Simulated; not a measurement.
Program: an electronic-structure code.

input.yaml

```yaml
crystal:
  lattice:
    - [0.0, 5.43, 5.43]
    - [5.43, 0.0, 5.43]
    - [5.43, 5.43, 0.0]
  atoms:
    - { symbol: Si, position: [-0.00579974, -0.00311232, -0.00254621] }
    - { symbol: Si, position: [0.12651652, 0.1184036, 0.11691008] }
    - { symbol: Si, position: [0.00016031, -0.01438163, 0.49965692] }
    - { symbol: Si, position: [0.12509195, 0.11812499, 0.62428206] }
    - { symbol: Si, position: [0.00287697, 0.49996193, -0.01722555] }
    - { symbol: Si, position: [0.12652671, 0.62352878, 0.11694342] }
    - { symbol: Si, position: [0.00030914, 0.50023043, 0.49955875] }
    - { symbol: Si, position: [0.11887226, 0.62346509, 0.61999076] }
    - { symbol: Si, position: [0.49917055, -0.00304257, -0.00106518] }
    - { symbol: Si, position: [0.6237108, 0.1196157, 0.12246923] }
    - { symbol: Si, position: [0.4981755, -0.00300703, 0.49310956] }
    - { symbol: Si, position: [0.61694342, 0.11871194, 0.62604383] }
    - { symbol: Si, position: [0.49930205, 0.49033044, -0.00129067] }
    - { symbol: Si, position: [0.61900139, 0.62346399, 0.11946834] }
    - { symbol: Si, position: [0.48198221, 0.50007748, 0.50269094] }
    - { symbol: Si, position: [0.61702391, 0.62352892, 0.62572786] }
    - { symbol: Ti, position: [0.87051904, 0.37207566, 0.37061506] }
basis:
  ecutwfc: 420.0
kpoints:
  mp_grid: { grid: [2, 2, 2] }
hamiltonian:
  xc: pbe
  pseudopotentials: { kind: paw, paw: { folder: soft_1 } }
scf:
  occupations: { method: fermi_dirac, width: 0.02 }
  lower_state_search: "off"
  max_iter: 80
neb:
  images: 3
  f_tol: 0.05
  max_iterations: 6
  order_check: false
  final_atoms:
    - { symbol: Si, position_ang: [-0.00801209, 0.00021357, -6.318e-05] }
    - { symbol: Si, position_ang: [0.12478642, 0.12509752, 0.12485594] }
    - { symbol: Si, position_ang: [-0.00805339, 0.00016018, 0.50745967] }
    - { symbol: Si, position_ang: [0.11404879, 0.13220004, 0.62664064] }
    - { symbol: Si, position_ang: [-0.00802628, 0.5076976, -0.00011039] }
    - { symbol: Si, position_ang: [0.11405507, 0.62691736, 0.13189808] }
    - { symbol: Si, position_ang: [-0.00797413, 0.50265622, 0.5023482] }
    - { symbol: Si, position_ang: [0.11405981, 0.62684556, 0.62658845] }
    - { symbol: Si, position_ang: [0.48662958, 0.00449271, 0.00434017] }
    - { symbol: Si, position_ang: [0.61036654, 0.12404154, 0.12369206] }
    - { symbol: Si, position_ang: [0.48801356, -0.00118043, 0.50641727] }
    - { symbol: Si, position_ang: [0.61040607, 0.12379377, 0.64164864] }
    - { symbol: Si, position_ang: [0.48800927, 0.50670415, -0.00154222] }
    - { symbol: Si, position_ang: [0.61040129, 0.64182177, 0.12353518] }
    - { symbol: Si, position_ang: [0.48803468, 0.50649724, 0.50629013] }
    - { symbol: Si, position_ang: [0.62207685, 0.62598172, 0.62563494] }
    - { symbol: Ti, position_ang: [0.73830119, 0.25392066, 0.2537206] }
```

Launched with:

```bash
$ dft run input.yaml --threads 1 --pin off --max-ram 3072MiB --backend cpu --events-out ev --progress --plain --runs-dir out
```

Problem. What does the program answer?

Solution. The input was rejected before any iteration.

```
Error: 17 input errors — fix all and re-run
  1. invalid value for `neb.final_atoms`: atom 0 takes position alone, and under basis.gaussian position_ang alone
  2. invalid value for `neb.final_atoms`: atom 1 takes position alone, and under basis.gaussian position_ang alone
  3. invalid value for `neb.final_atoms`: atom 2 takes position alone, and under basis.gaussian position_ang alone
  4. invalid value for `neb.final_atoms`: atom 3 takes position alone, and under basis.gaussian position_ang alone
  5. invalid value for `neb.final_atoms`: atom 4 takes position alone, and under basis.gaussian position_ang alone
  6. invalid value for `neb.final_atoms`: atom 5 takes position alone, and under basis.gaussian position_ang alone
  7. invalid value for `neb.final_atoms`: atom 6 takes position alone, and under basis.gaussian position_ang alone
[...]
 15. invalid value for `neb.final_atoms`: atom 14 takes position alone, and under basis.gaussian position_ang alone
 16. invalid value for `neb.final_atoms`: atom 15 takes position alone, and under basis.gaussian position_ang alone
 17. invalid value for `neb.final_atoms`: atom 16 takes position alone, and under basis.gaussian position_ang alone
```

The PBE path search behind this (17 atoms in its input) lasted 0.02 s of wall time on one thread of Arm Neoverse V1. The host was shared, so the time is rough. The program was a development build.
